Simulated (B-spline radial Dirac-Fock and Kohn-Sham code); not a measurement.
**Form factor and incoherent scattering function of Lr⁸¹⁺**

System: the Lr⁸¹⁺ ion, configuration [Ar] 3d4.

Input of the calculation (task.json; shells as n, l, electrons):

```json
{"items": [{
  "Z": 103,
  "q": 81,
  "cfg": [[1, 0, 2], [2, 0, 2], [2, 1, 6], [3, 0, 2], [3, 1, 6], [3, 2, 4]],
  "A": 266,
  "rrms": 5.9465,
  "do": ["scatter"],
  "s": [0.0, 0.05, 0.1, 0.15, 0.2, 0.25, 0.3, 0.35, 0.4, 0.45, 0.5, 0.6, 0.7, 0.8, 0.9, 1.0, 1.1, 1.2, 1.4, 1.6, 1.8, 2.0, 2.5, 3.0, 3.5, 4.0, 5.0, 6.0],
  "pz": [0, 0.1, 0.2, 0.3, 0.4, 0.5, 0.6, 0.8, 1.0, 1.2, 1.4, 1.6, 1.8, 2.0, 2.5, 3.0, 4.0, 5.0, 7.0, 10.0, 15.0, 20.0, 30.0, 40.0, 60.0, 100.0],
  "hv_scatter": [1000, 2000, 5000, 8047.8, 10000, 30000, 50000, 1000000]
}]}
```

Run with: `python xray_run.py task.json out`

Method: configuration-average Dirac-Fock orbitals. Computed with a radial B-spline solver. f₀ is the Fourier transform of the spherical electron density, S the Waller-Hartree incoherent function, and s = sin θ/λ.

```
s (Å⁻¹)      f₀       S
      0  22.000   0.000
   0.05  21.996   0.004
    0.1  21.984   0.016
   0.15  21.964   0.035
    0.2  21.936   0.063
   0.25  21.900   0.098
    0.3  21.857   0.140
   0.35  21.805   0.191
    0.4  21.746   0.248
   0.45  21.679   0.313
    0.5  21.605   0.385
    0.6  21.435   0.550
    0.7  21.236   0.741
    0.8  21.010   0.957
    0.9  20.758   1.195
      1  20.481   1.455
    1.1  20.182   1.734
    1.2  19.862   2.029
    1.4  19.167   2.662
    1.6  18.410   3.336
    1.8  17.608   4.037
      2  16.775   4.749
    2.5  14.658   6.507
      3  12.644   8.139
    3.5  10.868   9.589
      4   9.394  10.850
      5   7.334  12.865
      6   6.146  14.367
```

f₀ starts at the number of electrons, 22, and has fallen to half at s ≈ 3.46 Å⁻¹. The sum of ⟨r²⟩ over the electrons is 0.2172 bohr².
